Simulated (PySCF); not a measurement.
palladium atom (Pd), singlet (core potentials on Pd).

Here is a job for PySCF.
```python
from pyscf import gto, scf, dft

mol = gto.Mole()
mol.atom = '''
    Pd    0.000000    0.000000    0.000000
'''
mol.basis = 'def2-tzvp'
mol.ecp = {'Pd': 'def2-tzvp'}
mol.charge = 0
mol.spin = 0
mol.verbose = 4
mol.build()

mf = dft.RKS(mol)
mf.xc = 'b3lyp'
mf.grids.atom_grid = (99, 590)
mf.grids.prune = None
mf.kernel()
```

What does this run give for the HOMO energy, total energy, number of basis functions, HOMO-LUMO gap?


```json
{
 "HOMO energy": "-4.93 eV",
 "total_energy": "-127.9160 Eh",
 "number_of_basis_functions": "40",
 "HOMO-LUMO gap": "2.40 eV"
}
```
